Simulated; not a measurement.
Task: U II, configuration [Hg] 5f3 6p5.5 7s2 6d0.5 (fractional occupations, a model configuration). Method: scalar-relativistic Kohn-Sham, r2SCAN, spin-polarised, spherical densities, finite nucleus; open shells are filled with parallel spins first (spin-orbit coupling, left out, can overturn this in heavy ions); meta-GGA in the generalised Kohn-Sham scheme; Fermi nuclear charge, rms radius 5.8571 fm; computed with a radial shooting solver on a logarithmic mesh with Libxc functionals. Some entries of the table are withheld. Estimate them.

orbital,occ.,eigenvalue (hartree),<r> (bohr),r(max) (bohr)
1s up,1,-4265.117,0.01366,0.008129
1s down,1,-4265.115,0.01366,0.008129
2s up,1,-799.1221,0.05732,0.04830
2s down,1,-799.1217,0.05732,0.04830
2p up,3,-664.3094,0.05340,0.04127
2p down,3,-664.3086,0.05340,0.04127
3s up,1,-202.5661,0.1478,0.1366
3s down,1,-202.5518,0.1478,0.1366
3p up,3,-164.9995,0.1520,0.1394
3p down,3,-164.9845,0.1520,0.1394
3d up,5,-132.2246,0.1384,0.1141
3d down,5,-132.2130,0.1384,0.1141
4s up,1,-52.17914,0.3201,0.3044
4s down,1,-52.17092,0.3202,0.3044
4p up,3,-39.86010,0.3445,0.3251
4p down,3,-39.85417,0.3446,0.3251
4d up,5,-27.36552,0.3578,0.3283
4d down,5,-27.35845,0.3578,0.3284
4f up,7,-14.14611,0.3548,0.2861
4f down,7,-14.13277,0.3547,0.2862
5s up,1,-11.89667,0.6698,0.6348
5s down,1,-11.85141,0.6685,0.6340
5p up,3,-8.10965,0.7531,0.7043
5p down,3,-8.04723,0.7512,0.7032
5d up,5,-4.06532,0.8850,0.7965
5d down,5,-3.98349,0.8819,0.7947
6s up,1,-2.15322,1.470,1.352
6s down,1,-2.05658,1.478,1.354
6p up,3,-1.21929,1.790,1.604
6p down,2.5,-1.13519,1.810,1.609
5f up,3,-0.46348,1.424,1.059
7s up,1,(1),3.612,3.256
5f down,0,-0.36630,1.455,1.053
7s down,1,(2),3.768,3.368
6d up,0.5,-0.35590,(3),2.243
6d down,0,-0.30396,(4),2.324
7p up,0,(5),4.609,4.145
7p down,0,(6),4.711,4.284

Result: 
(1) 7s up eigenvalue (hartree): -0.38565
(2) 7s down eigenvalue (hartree): -0.36341
(3) 6d up <r> (bohr): 2.753
(4) 6d down <r> (bohr): 2.934
(5) 7p up eigenvalue (hartree): -0.21277
(6) 7p down eigenvalue (hartree): -0.20245

Run time: the calculation behind this needed 0.27 s of wall time on one thread (processor not recorded).
